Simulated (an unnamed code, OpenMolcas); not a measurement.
# How basis sets differ on C3H2F4 (2,3,3,3-tetrafluoropropene)

The species is C3H2F4 (9 atoms), meant as a singlet with charge 0. As SMILES, `C=C(F)C(F)(F)F`. The coordinates come from a PBE0-D4/def2-TZVP relaxation.

Each level gives the HOMO–LUMO gap (eV). The values are calculated.

```
               level          kind     program  value (eV)
         HF/ANO-L-MB  Hartree–Fock  OpenMolcas       15.22
   HF/ANO-R0 (sfX2C)  Hartree–Fock  OpenMolcas       15.90
HF/ANO-RCC-MB (DKH2)  Hartree–Fock  OpenMolcas       16.00
           HF/STO-3G  Hartree–Fock     unnamed       16.56
            HF/3-21G  Hartree–Fock     unnamed       15.08
         HF/def2-SVP  Hartree–Fock     unnamed       15.00
```

The values span 15.00 to 16.56 eV. A Hartree–Fock LUMO above zero doesn't converge with the basis: it sinks as sets grow more diffuse. Orbital gaps aren't excitation energies.
